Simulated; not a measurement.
Results of a calculation; reference values are marked as such.
Problem. Ionisation of Hs+, [Rn] 5f14 6d5 7s2, to Hs2+, [Rn] 5f14 6d5 7s1, under several functionals. Scalar-relativistic Kohn-Sham, spin-unpolarised, spherical densities, point nucleus; a radial shooting solver on a logarithmic mesh with Libxc functionals. Known Delta-SCF values: exchange-only LDA 18.905 eV. What does Wu-Cohen GGA give, and what is its highest occupied eigenvalue?

Solution. 19.890 eV by Delta-SCF; the 6d eigenvalue is -14.151 eV. NIST: 18.2 eV (semi-empirical).

Beside tabulated values, note that spin-unpolarised runs miss the spin-polarisation part of the exchange energy of open shells, and scalar-relativistic runs lack spin-orbit coupling.

Timing: 22 timed runs behind this took 0.26 to 0.3 s of wall time each (median 0.28 s), on one thread of Arm Neoverse N1. The hosts were shared, so the times are rough.
